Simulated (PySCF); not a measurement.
**Building multiplets from coupling constants**

Atoms are numbered as in `[O:1]=[c:2]1[cH:3][cH:4][cH:5][cH:6][o:7]1` (H(Xn): hydrogen on atom n).

How the numbers were obtained: couplings computed with B3LYP/pcJ-1 (without the spin–dipole term), shielding tensors at B3LYP/pcSseg-2 (GIAO), structure optimised with PBE0-D3(BJ)/def2-SVP, in PySCF (one computed conformer, isolated molecule, non-relativistic).

Shifts are taken against calculated references (same method and geometry level): TMS for $^{13}$C, $^{1}$H.

Spectrometer: 800 MHz for $^{1}$H. First-order analysis; couplings under 1 Hz (under 4 Hz in carbon signals) are ignored, and nearly equal couplings are merged; the smaller ones broaden or split the lines further.

Question: What pattern does C3 show in the proton-coupled $^{13}$C spectrum?

Answer: A doublet of doublets at δ 125.6: 180.4 Hz to H(C3) (1 × $^{1}$H, 1 bond away), 7.3 Hz to H(C5) (1 × $^{1}$H, 3 bonds away). Lines in Hz from the centre (relative intensity): +93.8 (1), +86.5 (1), -86.5 (1), -93.8 (1). The outer lines are 187.7 Hz apart, the sum of the couplings kept, or 0.933 ppm at this field.

Question: What pattern does C4 show in the proton-coupled $^{13}$C spectrum?

Answer: A doublet of doublets at δ 152.7: 169.5 Hz to H(C4) (1 × $^{1}$H, 1 bond away), 8.6 Hz to H(C6) (1 × $^{1}$H, 3 bonds away). Lines in Hz from the centre (relative intensity): +89.0 (1), +80.5 (1), -80.5 (1), -89.0 (1). The outer lines are 178.1 Hz apart, the sum of the couplings kept, or 0.885 ppm at this field.

Question: What pattern does H(C3) show ($^{1}$H)?

Answer: A doublet of doublets at δ 6.20: 10.7 Hz to H(C4) (1 × $^{1}$H, 3 bonds away), 1.5 Hz to H(C6) (1 × $^{1}$H, 5 bonds away). Lines in Hz from the centre (relative intensity): +6.1 (1), +4.6 (1), -4.6 (1), -6.1 (1). The outer lines are 12.2 Hz apart, the sum of the couplings kept, or 0.015 ppm at this field.

Question: What pattern does H(C4) show ($^{1}$H)?

Answer: A doublet of doublets of doublets at δ 7.26: 10.7 Hz to H(C3) (1 × $^{1}$H, 3 bonds away), 7.1 Hz to H(C5) (1 × $^{1}$H, 3 bonds away), 2.1 Hz to H(C6) (1 × $^{1}$H, 4 bonds away). Lines in Hz from the centre (relative intensity): +9.9 (1), +7.8 (1), +2.9 (1), +0.8 (1), -0.8 (1), -2.9 (1), -7.8 (1), -9.9 (1). The outer lines are 19.9 Hz apart, the sum of the couplings kept, or 0.025 ppm at this field.

Unscaled 3J(H,H) at this level run about 10 % above measured values.

Wall-clock times with 11 atoms in the input: B3LYP/pcJ-1 indirect spin-spin coupling, 26 s; B3LYP/pcSseg-2 NMR shielding, 42 s. They ran on one thread (processor not recorded). The times give a sense of scale, and aren't a controlled comparison.
